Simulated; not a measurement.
Single points on Mo(C6H5F)(CO)3 (C₉H₅FMoO₃).

```yaml
crystal:
  periodic: [false, false, false]
  atoms:
    - {symbol: Mo, position_ang: [-0.032881, 0.007091, -0.703071]}
    - {symbol: C, position_ang: [1.364135, -0.297531, 1.176814]}
    - {symbol: F, position_ang: [2.671235, -0.582184, 1.203710]}
    - {symbol: C, position_ang: [0.961405, 1.067415, 1.177312]}
    - {symbol: C, position_ang: [-0.439165, 1.355217, 1.153263]}
    - {symbol: C, position_ang: [-1.406633, 0.306582, 1.201906]}
    - {symbol: C, position_ang: [-0.963534, -1.049302, 1.153261]}
    - {symbol: C, position_ang: [0.430019, -1.370762, 1.177438]}
    - {symbol: H, position_ang: [1.720820, 1.859709, 1.181155]}
    - {symbol: H, position_ang: [-0.769820, 2.403477, 1.130844]}
    - {symbol: H, position_ang: [-2.479092, 0.540379, 1.199866]}
    - {symbol: H, position_ang: [-1.700813, -1.864529, 1.131049]}
    - {symbol: H, position_ang: [0.790600, -2.407307, 1.181576]}
    - {symbol: C, position_ang: [1.526337, -0.324716, -1.869302]}
    - {symbol: O, position_ang: [2.474803, -0.525471, -2.519346]}
    - {symbol: C, position_ang: [-0.519489, 1.495443, -1.903465]}
    - {symbol: O, position_ang: [-0.820037, 2.394714, -2.585940]}
    - {symbol: C, position_ang: [-1.083993, -1.154219, -1.902464]}
    - {symbol: O, position_ang: [-1.723908, -1.853995, -2.584604]}
basis:
  gaussian: {orbitals: def2-TZVP, fitting: {mean_field: def2-universal-jkfit}, initial_orbitals: start.molden}
hamiltonian: {xc: pbe0, dispersion: d4}
scf: {omitted_lower_state_checks: [starts]}
output: {forces: true, orbitals: {seedname: orbitals}}
```

The file start.molden holds the orbitals of an earlier run on this structure, at another level or in another basis.

```sh
$ dft run in.yaml --threads 2 --pin off --events-out ev --progress --plain --max-ram 22528MiB --backend cuda --devices 0, --max-vram 18GiB
```

It prints (some lines left out):

```
Functional definition: PBE0
1328 factors; integrals over basis functions are off by at most 1.6e0 eV
mean field evaluation 1: about -20108.3401 eV, gradient 2.4e2 eV
mean field evaluation 2: about -20117.4747 eV, gradient 8.6e0 eV
mean field evaluation 4: about -20117.6628 eV, gradient 2.2e-1 eV
mean field evaluation 8: about -20117.6632 eV, gradient 1.4e-5 eV
mean field -20117.66320165 eV, -739.3104864187 hartree, gradient 1.4e-5 eV, S^2 0.000000; 0 other end points of the search recorded, 0 dependent functions left out
reference -20117.66324619 eV, -739.3104880555 hartree; 53, 53 occupied and 420, 420 virtual orbitals, 1328 factors
Total energy: -20118.32176203 eV, -739.3346880662 hartree
Atom 0 at    -0.032881     0.007091    -0.703071 Å, force     0.023374    -0.001267    -0.018160 eV/Å
Atom 1 at     1.364135    -0.297531     1.176814 Å, force    -0.400382     0.087582    -0.052389 eV/Å
Atom 2 at     2.671235    -0.582184     1.203710 Å, force    -0.586525     0.126956    -0.007993 eV/Å
Atom 3 at     0.961405     1.067415     1.177312 Å, force    -0.026675    -0.213390    -0.035796 eV/Å
Atom 4 at    -0.439165     1.355217     1.153263 Å, force     0.043621    -0.209758    -0.028227 eV/Å
Atom 5 at    -1.406633     0.306582     1.201906 Å, force     0.209688    -0.045213    -0.091141 eV/Å
Atom 6 at    -0.963534    -1.049302     1.153261 Å, force     0.125353     0.174506    -0.026958 eV/Å
Atom 7 at     0.430019    -1.370762     1.177438 Å, force     0.066221     0.204516    -0.035385 eV/Å
Atom 8 at     1.720820     1.859709     1.181155 Å, force    -0.414329    -0.418910    -0.013295 eV/Å
Atom 9 at    -0.769820     2.403477     1.130844 Å, force     0.181393    -0.575151     0.001745 eV/Å
Atom 10 at    -2.479092     0.540379     1.199866 Å, force     0.579867    -0.126286    -0.005160 eV/Å
Atom 11 at    -1.700813    -1.864529     1.131049 Å, force     0.405958     0.445688     0.001023 eV/Å
Atom 12 at     0.790600    -2.407307     1.181576 Å, force    -0.202156     0.553619    -0.013341 eV/Å
Atom 13 at     1.526337    -0.324716    -1.869302 Å, force     1.667038    -0.350744    -1.140277 eV/Å
Atom 14 at     2.474803    -0.525471    -2.519346 Å, force    -1.814506     0.382164     1.224884 eV/Å
Atom 15 at    -0.519489     1.495443    -1.903465 Å, force    -0.526343     1.537208    -1.145072 eV/Å
Atom 16 at    -0.820037     2.394714    -2.585940 Å, force     0.569628    -1.685678     1.268392 eV/Å
Atom 17 at    -1.083993    -1.154219    -1.902464 Å, force    -1.097486    -1.189388    -1.145361 eV/Å
Atom 18 at    -1.723908    -1.853995    -2.584604 Å, force     1.196261     1.303546     1.262513 eV/Å
Dipole moment:    -0.268659     0.058368     1.202799 e Å
Checks for a lower state left out: starts
```

Run time 4.5 s (2 threads of AMD EPYC 7R13 on a shared host and a share (18 GiB) of an NVIDIA H100 80GB HBM3), peak host memory 1.1 GiB.

The first input with `gaussian: {orbitals: def2-SVP, initial_orbitals: start.molden}`, `hamiltonian: {xc: {text: "exchange = 0.50*pbe_x + 0.50*exact_x\ncorrelation = pbe_c"}}`, `output: {orbitals: {seedname: orbitals}}` (abridged; 2.2 s):

```
Functional definition: unnamed
mean field -20095.39535247 eV, -738.4921580551 hartree, gradient 2.3e-5 eV, S^2 0.000000
Total energy: -20095.39538450 eV, -738.4921592322 hartree
Checks for a lower state left out: starts
```

Geometry: PBE-D4/def2-SVP.

In the def2 sets Mo takes a core potential; there is no spin–orbit coupling. Single mean-field runs in def2-TZVP are fitted with def2-universal-jkfit.
